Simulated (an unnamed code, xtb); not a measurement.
**Ranking isomers of C7H6Se**

4 gas-phase structures of C7H6Se, from a drawn sample of its isomers (lower ones may exist). Each was relaxed with GFN2-xTB:

A. `C#Cc1c[se]cc1C`, a singlet
B. `CC#Cc1ccc[se]1`, a singlet
C. `[Se]=Cc1ccccc1`, a singlet
D. `CC#Cc1cc[se]c1`, a singlet

Problem. Estimate their order in r2SCAN-D4/def2-SVP energy at these geometries, lowest first.

Solution. Calculated order at r2SCAN-D4/def2-SVP: C (0.0), B (151.9), D (161.3), A (175.0) kJ/mol.

Energies above the lowest of each column, in kJ/mol; the last columns are at B3LYP-D3(BJ)/def2-SVP geometries and were run for some of them only (a dash: not run or not comparable):

```
structure  GFN2-xTB  HF/STO-3G  r2SCAN-D4/def2-SVP  B3LYP-D3(BJ)/def2-SVP  CCSD(T)/def2-SVP
        C       0.0        0.0                 0.0                    0.0               0.0
        B     134.0       92.7               151.9                  158.1             149.4
        D     135.4       96.3               161.3                      –                 –
        A     147.2      112.5               175.0                      –                 –
```

Every level run on C puts it lowest or level with the lowest. Flexible structures stand in one conformer each, not always the lowest. B keeps a small imaginary mode. Frequencies (GFN2-xTB) were run for B, C alone.

Over these structures GFN2-xTB departs from r2SCAN-D4/def2-SVP by 8.9 kJ/mol on average once a common shift is removed. The r2SCAN-D4/def2-SVP energy: about 2.5 s on a shared host (unnamed code).

Hardware used for the timed run behind this: 4 threads of Arm Neoverse V1. The machine was shared with other jobs. The unnamed code was a development build.
